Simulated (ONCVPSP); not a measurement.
# Configuration tests for Cu (Z = 29) (ONCV)

ONCVPSP 4.0.1 input, shortened (lines: element, Z, core and valence counts, functional; n l f; lmax; l rc ep ncon nbas qcut; lloc lpopt rc5 dvloc0; l nproj debl; icmod fcfact rcfact), PBEsol, scalar-relativistic:

```
  Cu 29.00    5    2  -116133      upf
    1    0    2.00
    2    0    2.00
    2    1    6.00
    3    0    2.00
    3    1    6.00
    3    2   10.00
    4    1    1.00
    2
    0    2.20    0.06    5    9    3.50
    1    2.50    0.00    3    8    3.30
    2    1.35    0.00    4    9   12.90
    4    5    0.95    0.00
    0    2    1.70
    1    3    3.60
    2    2    1.30
    0    0.00    0.00
```

In the s channel the program set the typed energies aside and used 0.050, 1.750 Ha.

Energies are relative to the spin-unpolarised reference configuration 3d10 4p1; without spin polarisation the order of configurations can differ from experiment. Not all tests gave a result: 1 of 4 tests not solved or not reliable.

| valence configuration | charge | ΔE all-electron (eV) | error AE − PS (meV) |
| --- | --- | --- | --- |
| 3d10 4s1 4p0 | 0 | -4.172 | -0.1 |
| 3d10 4p0 | +1 | 3.934 | +0.1 |
| 3d9 4p0 | +2 | 25.247 | +4.9 |

Levels in the configuration 3d9 4p0:

```tsv
level	all-electron (eV)	pseudo (eV)
3d	-29.605	-29.636
```

Note: ghosts flagged at negative energy: s at -65.8 eV (a further GHOST(-) flag falls on a real empty level of the atom); GHOST(+) flagged for p at 201.2 eV. A true bound ghost makes a file unfit for plane-wave use.

The ONCVPSP run behind this took 5.6 s of wall time on one thread (processor not recorded).
